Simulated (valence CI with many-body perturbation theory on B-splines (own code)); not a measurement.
**E1 transitions of Ds⁷⁹⁺**

Level of theory: configuration interaction combined with many-body perturbation theory (CI+MBPT): three valence electrons over a frozen Dirac-Fock core [Ar] 3d10, radial functions for each j: 11 s, 11 p, 10 d, 8 f, 5 g, 2 h, with the one-electron correlation potential Σ1 (screened to all orders), the two-electron term Σ2, the three-electron term Σ3, Breit, model QED; selected single and double excitations, second order for the rest, scaled by the run's own slope (own B-spline code, finite nucleus).

No measured spectrum was set against this ion. As an estimate, large intervals hold to a few tenths of a per cent, small ones and those within an open d or f shell to about a per cent.

Lines 51 to 100 of 600 in falling wavelength, among levels below 3166.0 eV, chosen from the strongest by gf and those to the six lowest levels. Wavelengths and rates use the calculated energies. Electric multipoles are in the length gauge, E1 and E2 with the static RPA response of the core. Weak lines are less certain than strong ones. Lines between different terms over intervals too small for the method are left out, as are lines whose strength nearly cancels. Where a level lies close to another of its J and parity, the split of strength between their lines is uncertain. The highest levels of a list are the least certain.

Levels are named by their leading jj configuration (3d3/2^4 stands for four electrons in 3d with j = 3/2), which in mixed levels can hold well under half, so a name can repeat and another be missing. Letters in brackets count levels of one name in rising energy.

```tsv
λ vac (nm)	Upper	Lower	A (s⁻¹)	S (a.u.) with core polarisation	S without
5.837	(4p1/2 4d5/2^2) J=7/2	(4s 4d5/2^2) J=9/2	9.73e+10	7.64e-02	8.02e-02
5.827	(4p1/2 4p3/2 4f7/2) J=5/2 [b]	(4s 4p3/2 4f7/2) J=3/2	9.63e+10	5.64e-02	5.91e-02
5.807	(4p1/2 4p3/2 4d5/2) J=3/2 [a]	(4s 4p3/2 4d5/2) J=5/2 [a]	1.03e+11	4.00e-02	4.20e-02
5.806	(4p1/2^2 4f7/2) J=7/2	(4s 4p1/2 4f7/2) J=7/2 [b]	9.84e+10	7.60e-02	7.98e-02
5.796	(4p1/2 4d5/2^2) J=9/2	(4s 4d5/2^2) J=9/2	5.42e+10	5.21e-02	5.47e-02
5.793	(4s 4p1/2 4p3/2) J=3/2 [b]	(4s^2 4p3/2) J=3/2	7.78e+10	2.99e-02	3.13e-02
5.769	(4p1/2 4p3/2 4f7/2) J=5/2 [a]	(4s 4p3/2 4f7/2) J=7/2 [a]	8.40e+10	4.78e-02	5.01e-02
5.747	(4p1/2 4p3/2 4d5/2) J=5/2 [a]	(4s 4p3/2 4d5/2) J=5/2 [a]	6.04e+10	3.39e-02	3.56e-02
5.731	(4p1/2 4p3/2 4f7/2) J=7/2 [a]	(4s 4p3/2 4f7/2) J=9/2 [a]	9.40e+10	6.99e-02	7.33e-02
5.713	(4p1/2 4p3/2 4f7/2) J=7/2 [b]	(4s 4p3/2 4f7/2) J=7/2 [a]	3.57e+10	2.63e-02	2.76e-02
5.709	(4s 4p1/2 4p3/2) J=1/2	(4s^2 4p3/2) J=3/2	8.42e+10	1.55e-02	1.62e-02
5.702	(4p1/2^2 4f5/2) J=5/2	(4s 4p1/2 4f5/2) J=7/2	1.51e+11	8.31e-02	8.71e-02
5.693	(4p1/2^2 4f7/2) J=7/2	(4s 4p1/2 4f7/2) J=9/2	1.44e+11	1.05e-01	1.10e-01
5.679	(4p1/2^2 4d3/2) J=3/2	(4s 4p1/2 4d3/2) J=5/2	1.62e+11	5.87e-02	6.16e-02
5.674	(4p1/2 4p3/2 4f5/2) J=7/2 [a]	(4s 4p3/2 4f5/2) J=9/2	6.68e+10	4.82e-02	5.06e-02
5.666	(4p1/2 4p3/2 4f7/2) J=9/2 [b]	(4s 4p3/2 4f7/2) J=7/2 [a]	3.00e+10	2.70e-02	2.82e-02
5.663	(4p1/2^2 4d5/2) J=5/2	(4s 4p1/2 4d5/2) J=7/2	1.47e+11	7.91e-02	8.29e-02
5.663	(4p1/2 4p3/2 4f7/2) J=9/2 [a]	(4s 4p3/2 4f7/2) J=11/2	1.15e+11	1.03e-01	1.08e-01
5.662	(4p1/2 4p3/2 4f7/2) J=9/2 [b]	(4s 4p3/2 4f7/2) J=9/2 [a]	6.10e+10	5.47e-02	5.73e-02
5.660	(4p1/2 4p3/2 4f5/2) J=7/2 [c]	(4s 4d3/2 4d5/2) J=9/2	1.12e+11	8.05e-02	8.45e-02
5.597	(4p1/2 4p3/2 4d5/2) J=7/2 [a]	(4s 4p3/2 4d5/2) J=9/2	1.18e+11	8.13e-02	8.54e-02
5.582	(4p1/2 4p3/2^2) J=3/2	(4s 4p3/2^2) J=5/2	1.26e+11	4.32e-02	4.54e-02
5.574	(4p1/2 4p3/2 4d5/2) J=5/2 [b]	(4s 4p3/2 4d5/2) J=7/2 [a]	7.26e+10	3.72e-02	3.91e-02
5.566	(4p1/2 4d3/2 4d5/2) J=5/2 [b]	(4s 4p3/2 4f5/2) J=7/2 [a]	6.62e+10	3.38e-02	3.54e-02
5.554	(4p1/2 4p3/2 4f7/2) J=11/2	(4s 4p3/2 4f7/2) J=11/2	7.39e+10	7.50e-02	7.86e-02
5.551	(4p1/2^2 4p3/2) J=3/2	(4s 4p1/2 4p3/2) J=5/2	1.69e+11	5.70e-02	5.98e-02
5.551	(4p1/2 4p3/2 4d5/2) J=7/2 [b]	(4s 4p3/2 4d5/2) J=7/2 [a]	4.49e+10	3.03e-02	3.18e-02
5.523	(4p1/2 4p3/2^2) J=5/2	(4s 4p3/2^2) J=5/2	8.13e+10	4.06e-02	4.25e-02
5.469	(4p1/2 4p3/2 4d5/2) J=9/2	(4s 4p3/2 4d5/2) J=9/2	7.62e+10	6.15e-02	6.45e-02
5.463	(4p1/2 4p3/2 4d3/2) J=5/2 [b]	(4s 4p3/2 4d3/2) J=7/2	1.28e+11	6.18e-02	6.48e-02
5.337	(4p1/2 4p3/2 4d3/2) J=3/2 [b]	(4s 4p3/2 4d3/2) J=5/2 [a]	8.18e+10	2.46e-02	2.57e-02
5.184	(4p1/2^2 4p3/2) J=3/2	(4s 4p1/2 4p3/2) J=3/2 [a]	4.43e+10	1.22e-02	1.27e-02
4.960	(4s 4p1/2 4d3/2) J=3/2 [a]	(4s 4p1/2 4p3/2) J=3/2 [b]	5.56e+10	1.34e-02	1.40e-02
4.669	(4s 4p1/2 4d3/2) J=5/2	(4s 4p1/2 4p3/2) J=3/2 [b]	1.66e+10	5.01e-03	5.24e-03
4.650	(4p1/2 4p3/2 4d3/2) J=5/2 [a]	(4p1/2 4p3/2^2) J=5/2	7.83e+10	2.33e-02	2.43e-02
4.607	(4s 4p1/2 4d3/2) J=3/2 [a]	(4s 4p1/2 4p3/2) J=5/2	1.94e+10	3.74e-03	3.91e-03
4.440	(4p1/2 4d3/2 4d5/2) J=9/2	(4p1/2 4p3/2 4d5/2) J=9/2	1.08e+11	4.66e-02	4.86e-02
4.387	(4p1/2 4d3/2 4f5/2) J=9/2	(4p1/2 4d3/2 4d5/2) J=9/2	8.41e+10	3.51e-02	3.65e-02
4.355	(4s 4p1/2 4d3/2) J=5/2	(4s 4p1/2 4p3/2) J=5/2	6.78e+10	1.66e-02	1.73e-02
4.351	(4s 4p1/2 4d3/2) J=3/2 [a]	(4s 4p1/2 4p3/2) J=3/2 [a]	1.86e+10	3.02e-03	3.14e-03
4.300	(4s 4p1/2 4d3/2) J=1/2	(4s 4p1/2 4p3/2) J=3/2 [b]	6.50e+09	5.10e-04	5.26e-04
4.227	(4s 4p1/2 4d3/2) J=3/2 [b]	(4s 4p1/2 4p3/2) J=3/2 [b]	1.28e+10	1.91e-03	1.99e-03
4.127	(4s^2 4d3/2) J=3/2	(4s^2 4p3/2) J=3/2	3.93e+10	5.45e-03	5.65e-03
4.126	(4s 4p1/2 4d3/2) J=5/2	(4s 4p1/2 4p3/2) J=3/2 [a]	1.38e+09	2.86e-04	2.95e-04
4.084	(4s 4d3/2 4f5/2) J=9/2	(4s 4p3/2 4f5/2) J=9/2	6.18e+10	2.08e-02	2.15e-02
3.968	(4s 4p1/2 4d3/2) J=3/2 [b]	(4s 4p1/2 4p3/2) J=5/2	7.54e+08	9.30e-05	9.34e-05
3.835	(4s 4p1/2 4d3/2) J=1/2	(4s 4p1/2 4p3/2) J=3/2 [a]	1.93e+10	1.07e-03	1.12e-03
3.776	(4s 4p1/2 4d3/2) J=3/2 [b]	(4s 4p1/2 4p3/2) J=3/2 [a]	3.76e+10	4.00e-03	4.14e-03
3.715	(4s 4d3/2 4f7/2) J=11/2	(4s 4d3/2 4d5/2) J=9/2	9.92e+10	3.01e-02	3.11e-02
3.688	(4s 4p3/2 4f7/2) J=7/2 [b]	(4s 4p3/2 4d5/2) J=5/2 [b]	3.49e+11	6.91e-02	7.15e-02
```

The run behind this took 1.8 min on one thread of Arm Neoverse V1. The host was shared with other jobs, which can slow a run.
